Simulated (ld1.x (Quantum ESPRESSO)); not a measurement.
# U: ultrasoft pseudisation with PW91, scalar-relativistic reference atom.

The input file (ld1.x (Quantum ESPRESSO) 7.5):

```
&input
   title='U', zed=92., rel=1, dft='PW91', iswitch=3,
   config='[Rn] 5f2 6d2 7s2 7p0',
   nld=4, rlderiv=3.05, eminld=-6.0, emaxld=5.0, deld=0.02
 /
 &inputp
   pseudotype=3, tm=.true., lloc=-1, rcloc=0.95,
   nlcc=.true., rcore=0.60,
   which_augfun='PSQ', rmatch_augfun_nc=.true.,
   file_pseudopw='U.UPF', file_wfcaegen='ae.wfc', file_wfcncgen='nc.wfc', file_beta='beta', file_chi='chi', file_wfcusgen='us.wfc'
 /
8
6S  1  0   2.00   0.00  2.15  2.80  0.0
7S  2  0   2.00   0.00  2.15  2.80  0.0
6P  2  1   6.00   0.00  2.30  2.60  0.0
7P  3  1   0.00   0.00  2.30  2.60  0.0
6D  3  2   2.00   0.00  2.05  2.80  0.0
6D  3  2   0.00   1.20  2.05  2.80  0.0
5F  4  3   2.00   0.00  0.90  1.15  0.0
5F  4  3   0.00   3.60  0.90  1.15  0.0
 &test
   configts(1)='5f2 6s2 6p6 6d2 7s2 7p0'
 /
```

Command:

```bash
ld1.x < U.in > U.out
```

Output (shortened: banner, matrices, multipoles, cross overlaps and the repeated all-electron block are left out):

```
Program LD1 v.7.5
     --------------------------- All-electron run ----------------------------

     U
     scalar relativistic calculation

     atomic number is 92.00
     dft =PW91   lsd =0 sic =0 latt =0  beta=0.20 tr2=1.0E-14
     Exchange-correlation= PW91
                           (   1   4   2   2   0   0   0)
     mesh =1291 r(mesh) =  99.80432 a.u. xmin = -7.00 dx = 0.01250
     1 Ry =  13.60569312 eV, c = 137.03599908

     n l     nl                  e(Ry)          e(Ha)          e(eV)
     1 0     1S 1( 2.00)     -8534.9099     -4267.4549   -116123.3649
     2 0     2S 1( 2.00)     -1596.0805      -798.0402    -21715.7810
     2 1     2P 1( 6.00)     -1325.1170      -662.5585    -18029.1358
     3 0     3S 1( 2.00)      -403.2496      -201.6248     -5486.4903
     3 1     3P 1( 6.00)      -328.0766      -164.0383     -4463.7098
     4 0     4S 1( 2.00)      -103.0197       -51.5098     -1401.6541
     4 1     4P 1( 6.00)       -78.4776       -39.2388     -1067.7425
     3 2     3D 1(10.00)      -263.0950      -131.5475     -3579.5900
     5 0     5S 1( 2.00)       -23.1546       -11.5773      -315.0345
     5 1     5P 1( 6.00)       -15.5671        -7.7836      -211.8018
     4 2     4D 1(10.00)       -53.8545       -26.9273      -732.7278
     6 0     6S 1( 2.00)        -3.7259        -1.8629       -50.6928
     5 2     5D 1(10.00)        -7.5912        -3.7956      -103.2832
     4 3     4F 1(14.00)       -27.7575       -13.8787      -377.6598
     6 1     6P 1( 6.00)        -1.8626        -0.9313       -25.3415
     5 3     5F 1( 2.00)        -0.4691        -0.2346        -6.3828
     6 2     6D 1( 2.00)        -0.2310        -0.1155        -3.1426
     7 0     7S 1( 2.00)        -0.3408        -0.1704        -4.6368
     7 1     7P 1( 0.00)        -0.0928        -0.0464        -1.2630

     final scf error:  1.6E-15 reached in  26 iterations

     Etot =  -55962.492693 Ry,  -27981.246346 Ha, -761408.501977 eV

     Ekin =   65908.260175 Ry,   32954.130088 Ha,  896727.562218 eV
     Encl = -141718.505580 Ry,  -70859.252790 Ha,-1928178.496777 eV
     Eh   =   20795.461258 Ry,   10397.730629 Ha,  282936.664227 eV
     Exc  =    -947.708546 Ry,    -473.854273 Ha,  -12894.231645 eV

     normalization and overlap integrals

     s(1S/1S) =  1.000000  <r> =   0.0136  <r2> =    0.0003  r(max) =   0.0082
     s(2S/2S) =  1.000000  <r> =   0.0573  <r2> =    0.0039  r(max) =   0.0481
     s(2P/2P) =  1.000000  <r> =   0.0534  <r2> =    0.0035  r(max) =   0.0414
     s(3S/3S) =  1.000000  <r> =   0.1478  <r2> =    0.0250  r(max) =   0.1358
     s(3P/3P) =  1.000000  <r> =   0.1521  <r2> =    0.0269  r(max) =   0.1392
     s(4S/4S) =  1.000000  <r> =   0.3201  <r2> =    0.1155  r(max) =   0.3060
     s(4P/4P) =  1.000000  <r> =   0.3449  <r2> =    0.1350  r(max) =   0.3257
     s(3D/3D) =  1.000000  <r> =   0.1383  <r2> =    0.0224  r(max) =   0.1140
     s(5S/5S) =  1.000000  <r> =   0.6664  <r2> =    0.4962  r(max) =   0.6317
     s(5P/5P) =  1.000000  <r> =   0.7504  <r2> =    0.6315  r(max) =   0.7070
     s(4D/4D) =  1.000000  <r> =   0.3580  <r2> =    0.1474  r(max) =   0.3298
     s(6S/6S) =  1.000000  <r> =   1.4550  <r2> =    2.3626  r(max) =   1.3374
     s(5D/5D) =  1.000000  <r> =   0.8801  <r2> =    0.8789  r(max) =   0.7911
     s(4F/4F) =  1.000000  <r> =   0.3546  <r2> =    0.1472  r(max) =   0.2839
     s(6P/6P) =  1.000000  <r> =   1.7859  <r2> =    3.5863  r(max) =   1.5931
     s(5F/5F) =  1.000000  <r> =   1.4012  <r2> =    2.4171  r(max) =   1.0416
     s(6D/6D) =  1.000000  <r> =   3.0159  <r2> =   10.8151  r(max) =   2.2892
     s(7S/7S) =  1.000000  <r> =   3.9063  <r2> =   17.2572  r(max) =   3.3727
     s(7P/7P) =  1.000000  <r> =   5.9041  <r2> =   40.0107  r(max) =   4.7266

     ------------------------ End of All-electron run ------------------------

     --------------------- Generating US pseudopotential ---------------------

      Generating local potential from pseudized AE potential:
      Matching radius rcloc =   0.9500

      Local pseudo, rcloc= 0.954 Estimated cut-off energy=    27.16 Ry

      Computing core charge for nlcc:

       r > 0.60 : true rho core
       r < 0.60 : rho core = a sin(br)/r    a=  77.49  b=   3.62

      Integrated core pseudo-charge :  28.20
      Wfc-us  6S rcutus= 2.796  Estimated cut-off energy=     7.51 Ry
      Wfc-us  7S rcutus= 2.796  Estimated cut-off energy=    15.23 Ry
      Wfc-us  6P rcutus= 2.594  Estimated cut-off energy=    12.63 Ry
      Wfc-us  7P rcutus= 2.594  Estimated cut-off energy=    22.67 Ry
      Wfc-us  6D rcutus= 2.796  Estimated cut-off energy=    14.52 Ry
      Wfc-us  6D rcutus= 2.796  Estimated cut-off energy=    21.79 Ry
      Wfc-us  5F rcutus= 1.137  Estimated cut-off energy=   118.66 Ry
      Wfc-us  5F rcutus= 1.137  Estimated cut-off energy=   130.92 Ry

     Q pseudized with Bessel functions
     Expected ecutrho=     651.6530 due to l1=  3   l2=  3

     ------------------- End of pseudopotential generation -------------------

     Computing logarithmic derivative in   3.03278
     Computing logarithmic derivative in   3.03278
     Computing the partial wave expansion
     R is outside the sphere for l=    0 j= 0.00
     R is outside the sphere for l=    0 j= 0.00
     R is outside the sphere for l=    1 j= 0.00
     R is outside the sphere for l=    1 j= 0.00
     R is outside the sphere for l=    2 j= 0.00
     R is outside the sphere for l=    2 j= 0.00
     R is outside the sphere for l=    3 j= 0.00
     R is outside the sphere for l=    3 j= 0.00

     ---------------------- Testing the pseudopotential ----------------------

     U
     scalar relativistic calculation

     atomic number is 92.00   valence charge is 14.00
     dft =PW91   lsd =0 sic =0 latt =0  beta=0.20 tr2=1.0E-14
     mesh =1291 r(mesh) =  99.80432 xmin = -7.00 dx = 0.01250

     n l     nl             e AE (Ry)        e PS (Ry)    De AE-PS (Ry)
     4 3     5F   1( 2.00)       -0.46913       -0.46912       -0.00001
     1 0     6S   1( 2.00)       -3.72585       -3.72584       -0.00001
     2 1     6P   1( 6.00)       -1.86257       -1.86247       -0.00009
     3 2     6D   1( 2.00)       -0.23098       -0.23093       -0.00005
     2 0     7S   1( 2.00)       -0.34080       -0.34079       -0.00000
     3 1     7P   1( 0.00)       -0.09283       -0.09280       -0.00002

     eps = 8.9E-15  iter = 11

     Etot =  -55962.492693 Ry,  -27981.246346 Ha, -761408.501977 eV
     Etotps =  -186.018100 Ry,     -93.009050 Ha,   -2530.905181 eV

     Ekin =      46.610194 Ry,      23.305097 Ha,     634.163998 eV
     Encl =    -239.654346 Ry,    -119.827173 Ha,   -3260.663482 eV
     Ehrt =      84.995064 Ry,      42.497532 Ha,    1156.416757 eV
     Ecxc =     -98.963484 Ry,     -49.481742 Ha,   -1346.466799 eV
     (Ecc =     -82.818307 Ry,     -41.409154 Ha,   -1126.800477 eV)
     Epseu=      20.994472 Ry,      10.497236 Ha,     285.644346 eV

     ---------------------- End of pseudopotential test ----------------------
```

The ghost test of this file was not conclusive. Its overlap operator is not positive definite in a basis up to 400 Ry (lowest eigenvalue s -0.14, p -0.19, d -2.65), so the file is unfit for use: the generalised eigenproblem breaks down once the basis is large enough, and its test numbers describe a broken file.

Generation and configuration tests took about 4.1 s on one core of a shared server CPU.
